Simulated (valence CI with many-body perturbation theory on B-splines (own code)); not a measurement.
## Questions on Lr90+

Computed by configuration interaction combined with many-body perturbation theory (CI+MBPT): three valence electrons over a frozen Dirac-Fock core [Ne], radial functions for each j: 11 s, 11 p, 9 d, 7 f, 5 g, 2 h, 1 i, with the one-electron correlation potential Σ1, the two-electron term Σ2, the three-electron term Σ3, Breit, model QED; selected CI, second order for the rest (own B-spline code, finite nucleus).

No measured spectrum was set against this ion. As an estimate, large intervals hold to a few tenths of a per cent, small ones and those within an open d or f shell to about a per cent.

Levels are named by their leading jj configuration (3d3/2^4 stands for four electrons in 3d with j = 3/2), which in mixed levels can hold well under half, so a name can repeat and another be missing.

Rates and lifetimes use the calculated energies. Strong lines usually hold to 10 to 20 %, long lifetimes can be off by a factor of two.

Task: What is the ground level?

Result: (3s^2 3p1/2) J=1/2, composition 100 % 3s²3p ²P°, g = 0.623.

Task: Where does the other parity begin?

Result: At (3s 3p1/2^2) J=1/2, 21.69 Ry.

Task: What is the ionisation energy?

Result: 15576 eV; NIST lists 15600 ± 300 eV (theoretical).

Task: What are the static dipole polarisabilities of the lowest levels?

Result: (3s^2 3p1/2) J=1/2 0.000441 bohr³, of which the core gives 9.32e-06.

Task: How well does LS coupling describe the low levels?

Result: Among the lowest 20 levels the leading LS term, summed over configurations, holds 60 % on average. For single configurations the figures are 56 % in LS and 92 % in jj coupling. Terms mix most in the J = 5/2 level at 236.52 Ry, where the leading one holds 37 %.

Task: Among levels below 390.98 Ry, which E1 lines absorb most strongly from the ground level?

Result: to (3s^2 3d3/2) J=3/2 at 0.5464 nm, f = 0.952; to (3s 3p1/2 3p3/2) J=1/2 at 0.5585 nm, f = 0.342; to (3s 3p1/2 3p3/2) J=3/2 at 0.5649 nm, f = 0.0753.

Time and hardware: the calculation behind this took 1.7 min (wall time) on one thread of Arm Neoverse V1. The host was shared with other jobs, which can slow a run.
